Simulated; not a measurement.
Relaxation of Hf3O (start arrangement: zigzag chain, atoms in the order O-Hf-Hf-Hf). Method: PBE0-D3(BJ)/def2-TZVP with def2 ECPs, restricted as run.

Input:
```yaml
crystal:
  periodic: [false, false, false]
  atoms:
    - { symbol: O, position_ang: [-0.7657, 0.0, -3.9967] }
    - { symbol: Hf, position_ang: [0.7657, 0.0, -1.3322] }
    - { symbol: Hf, position_ang: [-0.7657, 0.0, 1.3322] }
    - { symbol: Hf, position_ang: [0.7657, 0.0, 3.9967] }
basis:
  gaussian: { orbitals: def2-TZVP }
hamiltonian:
  xc: pbe0
  dispersion: d3bj
magnetization:
  spin_polarized: false
relax:
  f_tol: 0.004
  max_steps: 150
  escape_saddle: false
```

Output:

```
[...]
the calculation of the forces begins
reference -5959.82755335 eV, -219.0196228696 hartree; 22, 22 occupied and 129, 129 virtual orbitals, 1330 factors
relax step  21: F+E_penalty+E_count = -5959.97929648 eV  Δ(F+E_penalty+E_count) = -1.917e-1 eV  max|allowed force component| = 8.690e-1 eV/Å  Δτ_max = 0.1951 Å  (69 SCF iters, accepted)
these checks for a lower state are left out or cut short: starts, cluster_reference, orbital_swaps, neighbouring_geometries, increment
integrals: 0.09 GiB planned
1330 factors; their error is unknown
mean field: 0.73 GiB planned
mean field -5960.30126236 eV, -219.0370313543 hartree, gradient 2.0e-5 eV, S^2 0.000000; 0 other end points of the search recorded, 0 dependent functions left out
the calculation of the forces begins
reference -5960.30128989 eV, -219.0370323662 hartree; 22, 22 occupied and 129, 129 virtual orbitals, 1330 factors
relax step  22: F+E_penalty+E_count = -5960.43665230 eV  Δ(F+E_penalty+E_count) = -4.574e-1 eV  max|allowed force component| = 1.273e0 eV/Å  Δτ_max = 0.1957 Å  (65 SCF iters, accepted)
these checks for a lower state are left out or cut short: starts, cluster_reference, orbital_swaps, neighbouring_geometries, increment
integrals: 0.09 GiB planned
1330 factors; their error is unknown
mean field: 0.74 GiB planned
mean field evaluation 480: about -5960.6462 eV, gradient 1.8e-1 eV
mean field -5960.64649403 eV, -219.0497183844 hartree, gradient 3.7e-5 eV, S^2 0.000000; 0 other end points of the search recorded, 0 dependent functions left out
the calculation of the forces begins
reference -5960.64652064 eV, -219.0497193622 hartree; 22, 22 occupied and 129, 129 virtual orbitals, 1330 factors
relax step  23: F+E_penalty+E_count = -5960.77781575 eV  Δ(F+E_penalty+E_count) = -3.412e-1 eV  max|allowed force component| = 1.670e0 eV/Å  Δτ_max = 0.1950 Å  (63 SCF iters, accepted)
these checks for a lower state are left out or cut short: starts, cluster_reference, orbital_swaps, neighbouring_geometries, increment
integrals: 0.09 GiB planned
1330 factors; their error is unknown
mean field: 0.73 GiB planned
mean field -5960.93741984 eV, -219.0604097105 hartree, gradient 2.4e-5 eV, S^2 0.000000; 0 other end points of the search recorded, 0 dependent functions left out
the calculation of the forces begins
reference -5960.93744634 eV, -219.0604106845 hartree; 22, 22 occupied and 129, 129 virtual orbitals, 1330 factors
relax step  24: F+E_penalty+E_count = -5961.06779992 eV  Δ(F+E_penalty+E_count) = -2.900e-1 eV  max|allowed force component| = 4.977e-1 eV/Å  Δτ_max = 0.1733 Å  (64 SCF iters, accepted)
these checks for a lower state are left out or cut short: starts, cluster_reference, orbital_swaps, neighbouring_geometries, increment
integrals: 0.09 GiB planned
1330 factors; their error is unknown
mean field: 0.73 GiB planned
mean field -5960.96801029 eV, -219.0615338890 hartree, gradient 2.6e-5 eV, S^2 0.000000; 0 other end points of the search recorded, 0 dependent functions left out
the calculation of the forces begins
reference -5960.96803649 eV, -219.0615348519 hartree; 22, 22 occupied and 129, 129 virtual orbitals, 1330 factors
relax step  25: F+E_penalty+E_count = -5961.09788446 eV  Δ(F+E_penalty+E_count) = -3.008e-2 eV  max|allowed force component| = 4.909e-1 eV/Å  Δτ_max = 0.0941 Å  (68 SCF iters, accepted)
these checks for a lower state are left out or cut short: starts, cluster_reference, orbital_swaps, neighbouring_geometries, increment
integrals: 0.09 GiB planned
1330 factors; their error is unknown
mean field: 0.73 GiB planned
mean field -5960.98250594 eV, -219.0620665941 hartree, gradient 2.4e-5 eV, S^2 0.000000; 0 other end points of the search recorded, 0 dependent functions left out
the calculation of the forces begins
reference -5960.98253194 eV, -219.0620675496 hartree; 22, 22 occupied and 129, 129 virtual orbitals, 1330 factors
relax step  26: F+E_penalty+E_count = -5961.11265706 eV  Δ(F+E_penalty+E_count) = -1.477e-2 eV  max|allowed force component| = 1.532e-1 eV/Å  Δτ_max = 0.0266 Å  (62 SCF iters, accepted)
these checks for a lower state are left out or cut short: starts, cluster_reference, orbital_swaps, neighbouring_geometries, increment
integrals: 0.09 GiB planned
1330 factors; their error is unknown
mean field: 0.73 GiB planned
mean field evaluation 512: about -5960.9365 eV, gradient 7.4e-1 eV
mean field -5960.97814748 eV, -219.0619064237 hartree, gradient 3.6e-5 eV, S^2 0.000000; 0 other end points of the search recorded, 0 dependent functions left out
the calculation of the forces begins
reference -5960.97817336 eV, -219.0619073750 hartree; 22, 22 occupied and 129, 129 virtual orbitals, 1330 factors
relax step  27: F+E_penalty+E_count = -5961.10800998 eV  Δ(F+E_penalty+E_count) = +4.647e-3 eV  max|allowed force component| = 2.369e-1 eV/Å  Δτ_max = 0.0598 Å  (64 SCF iters, rejected (line search))
these checks for a lower state are left out or cut short: starts, cluster_reference, orbital_swaps, neighbouring_geometries, increment
integrals: 0.09 GiB planned
1330 factors; their error is unknown
mean field: 0.73 GiB planned
mean field -5960.98468858 eV, -219.0621468049 hartree, gradient 1.9e-5 eV, S^2 0.000000; 0 other end points of the search recorded, 0 dependent functions left out
the calculation of the forces begins
reference -5960.98471447 eV, -219.0621477563 hartree; 22, 22 occupied and 129, 129 virtual orbitals, 1330 factors
relax step  28: F+E_penalty+E_count = -5961.11478986 eV  Δ(F+E_penalty+E_count) = -2.133e-3 eV  max|allowed force component| = 4.091e-2 eV/Å  Δτ_max = 0.0266 Å  (64 SCF iters, accepted)
these checks for a lower state are left out or cut short: starts, cluster_reference, orbital_swaps, neighbouring_geometries, increment
integrals: 0.09 GiB planned
1330 factors; their error is unknown
mean field: 0.73 GiB planned
mean field -5960.98482074 eV, -219.0621516614 hartree, gradient 1.8e-5 eV, S^2 0.000000; 0 other end points of the search recorded, 0 dependent functions left out
the calculation of the forces begins
reference -5960.98484665 eV, -219.0621526138 hartree; 22, 22 occupied and 129, 129 virtual orbitals, 1330 factors
relax step  29: F+E_penalty+E_count = -5961.11489684 eV  Δ(F+E_penalty+E_count) = -1.070e-4 eV  max|allowed force component| = 1.130e-2 eV/Å  Δτ_max = 0.0043 Å  (55 SCF iters, accepted)
these checks for a lower state are left out or cut short: starts, cluster_reference, orbital_swaps, neighbouring_geometries, increment
integrals: 0.09 GiB planned
1330 factors; their error is unknown
mean field: 0.73 GiB planned
mean field -5960.98482721 eV, -219.0621518994 hartree, gradient 1.6e-5 eV, S^2 0.000000; 0 other end points of the search recorded, 0 dependent functions left out
the calculation of the forces begins
reference -5960.98485313 eV, -219.0621528517 hartree; 22, 22 occupied and 129, 129 virtual orbitals, 1330 factors
relax step  30: F+E_penalty+E_count = -5961.11490679 eV  Δ(F+E_penalty+E_count) = -9.954e-6 eV  max|allowed force component| = 4.193e-3 eV/Å  Δτ_max = 0.0010 Å  (55 SCF iters, accepted)
these checks for a lower state are left out or cut short: starts, cluster_reference, orbital_swaps, neighbouring_geometries, increment
integrals: 0.09 GiB planned
1330 factors; their error is unknown
mean field: 0.73 GiB planned
mean field evaluation 544: about -5960.9588 eV, gradient 1.4e-4 eV
mean field -5960.98482919 eV, -219.0621519720 hartree, gradient 1.5e-5 eV, S^2 0.000000; 0 other end points of the search recorded, 0 dependent functions left out
the calculation of the forces begins
reference -5960.98485510 eV, -219.0621529243 hartree; 22, 22 occupied and 129, 129 virtual orbitals, 1330 factors
relax step  31: F+E_penalty+E_count = -5961.11490748 eV  Δ(F+E_penalty+E_count) = -6.824e-7 eV  max|allowed force component| = 5.301e-4 eV/Å  Δτ_max = 0.0003 Å  (57 SCF iters, accepted)
integrals: 0.09 GiB planned
1330 factors; their error is unknown
mean field: 0.73 GiB planned
mean field evaluation 576: about -5960.9848 eV, gradient 3.8e-4 eV
mean field -5960.98482919 eV, -219.0621519720 hartree, gradient 2.6e-5 eV, S^2 0.000000; 7 other end points of the search recorded, 0 dependent functions left out
the calculation of the forces begins
reference -5960.98485510 eV, -219.0621529243 hartree; 22, 22 occupied and 129, 129 virtual orbitals, 1330 factors
Total energy: -5961.11493339 eV, -219.0669332133 hartree
Atom 0 at    -0.678383     0.274618    -1.352743 Å, force    -0.000011     0.000137    -0.000023 eV/Å
Atom 1 at     0.882095    -0.732692    -0.844647 Å, force     0.000139    -0.000021     0.000308 eV/Å
Atom 2 at    -1.335258     0.194678     0.455596 Å, force     0.000244    -0.000035     0.000245 eV/Å
Atom 3 at     1.131546     0.263396     1.741794 Å, force    -0.000372    -0.000081    -0.000530 eV/Å
Dipole moment:     0.170088    -0.048141     0.324386 e Å
```

Vibrations at the relaxed geometry, end of the output:

```
these checks for a lower state are left out or cut short: stability, starts, cluster_reference, orbital_swaps, neighbouring_geometries, increment
integrals: 0.09 GiB planned
1330 factors; their error is unknown
mean field: 0.73 GiB planned
mean field -5960.98479568 eV, -219.0621507406 hartree, gradient 1.5e-6 eV, S^2 0.000000; 0 other end points of the search recorded, 0 dependent functions left out
the calculation of the forces begins
reference -5960.98482163 eV, -219.0621516942 hartree; 22, 22 occupied and 129, 129 virtual orbitals, 1330 factors
Total energy: -5961.11492961 eV, -219.0669330744 hartree
Atom 0 at    -0.678383     0.274618    -1.352743 Å, force    -0.000099     0.000066     0.000043 eV/Å
Atom 1 at     0.882095    -0.732692    -0.844647 Å, force     0.000277    -0.000018     0.000236 eV/Å
Atom 2 at    -1.335258     0.194678     0.455596 Å, force     0.000221     0.000072     0.000225 eV/Å
Atom 3 at     1.131546     0.263396     1.741794 Å, force    -0.000398    -0.000120    -0.000505 eV/Å
Dipole moment:     0.170088    -0.048140     0.324385 e Å
Vibrations: 88.91 104.90 177.03 210.24 528.34 671.43 cm⁻¹, zero-point energy 0.110398 eV
```

Outcome: the atoms rearrange to a network that is three-dimensional, 5 bonds (1 Hf with 2 neighbours, 2 Hf with 3 neighbours, 1 O with 2 neighbours); minimum. The run left the plane of its flat start without a push: numerical noise or an electronic solution of lower symmetry broke it. Spin–orbit coupling is left out, which matters for heavy atoms. The multiplicity was held at 1; other spin states were not compared, and one may lie lower. Bonds are judged by distance (1.2 times the sum of covalent radii, 1.32 for bridging hydrogen, 1.5 where pieces are held stiffly; atoms across a flat four-ring of two O, N, S or halogen bridges, and doubly bridged s-block atoms, are not joined).
